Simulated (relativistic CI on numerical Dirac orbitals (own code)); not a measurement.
# Slater and spin-orbit integrals, Ra XII

Computed by Dirac-Coulomb-Breit CI, separate exchange-only KLI orbitals for each configuration, model QED (radiative potential, 1s self-energy scaled to tabulated hydrogen-like ionisation energies), unscaled Slater integrals (own radial code, finite nucleus).

Slater integrals F^k, G^k are unscaled and averaged over j, outside the closed core [Kr] 4d10 4f14; ζ comes from projecting the Hamiltonian with its Breit term on Σ l·s of the shell.

- 5s2.5p6.5d9: ζ(5d) = 18882 cm⁻¹; <r>(5d) = 0.948, <r^2>(5d) = 1.013 (bohr units).
- 5s2.5p6.5d8.6s: F^2(5d,5d) = 111870, F^4(5d,5d) = 76475, ζ(5d) = 19284, G^2(5d,6s) = 29154 cm⁻¹; <r>(5d) = 0.9424, <r^2>(5d) = 1.001, <r>(6s) = 1.438, <r^2>(6s) = 2.29 (bohr units).
- 5s2.5p6.5d8.5f: F^2(5d,5d) = 111690, F^4(5d,5d) = 76348, ζ(5d) = 19177, F^2(5d,5f) = 88922, F^4(5d,5f) = 58374, G^1(5d,5f) = 106380, G^3(5d,5f) = 66595, G^5(5d,5f) = 47844, ζ(5f) = 1424.5 cm⁻¹; <r>(5d) = 0.9441, <r^2>(5d) = 1.005, <r>(5f) = 1.239, <r^2>(5f) = 1.749 (bohr units).

Question: Give the Racah parameters of the d shell in 5s2.5p6.5d8.6s.

Answer: B = F²/49 − 5F⁴/441 = 1416 cm⁻¹ and C = 35F⁴/441 = 6069 cm⁻¹.

In this model ζ of a weakly bound d, f or g electron outside closed shells comes out too small, for d by up to a factor of two or three and at times with the wrong sign; that of an outer p electron is too small as well.

Averages of the first 10 configurations, taken without configuration mixing, which lowers the lowest level and can move excited configurations by several eV; other configurations of the list can lie among them:

| Configuration | Parity | States | Average energy above the lowest level (eV) |
| --- | --- | --- | --- |
| 5s2.5p6.5d9 | even | 10 | 3.3 |
| 5s2.5p6.5d8.6s | even | 90 | 58.5 |
| 5s2.5p6.5d8.5f | odd | 630 | 93.6 |
| 5s2.5p5.5d10 | odd | 6 | 109.2 |
| 5s2.5p6.5d8.6p | odd | 270 | 84.8 |
| 5s2.5p6.5d8.5g | even | 810 | 152.1 |
| 5s2.5p6.5d7.6s.6p | odd | 1440 | 141.8 |
| 5s2.5p6.5d7.5f.6s | odd | 3360 | 150.7 |
| 5s.5p6.5d10 | even | 2 | 194.0 |
| 5s2.5p5.5d9.5f | even | 840 | 199.0 |

Timing: the calculation behind this took 1.8 s of wall time on one thread of Intel Xeon 6975P-C (Granite Rapids). The host was shared, so the time is rough.
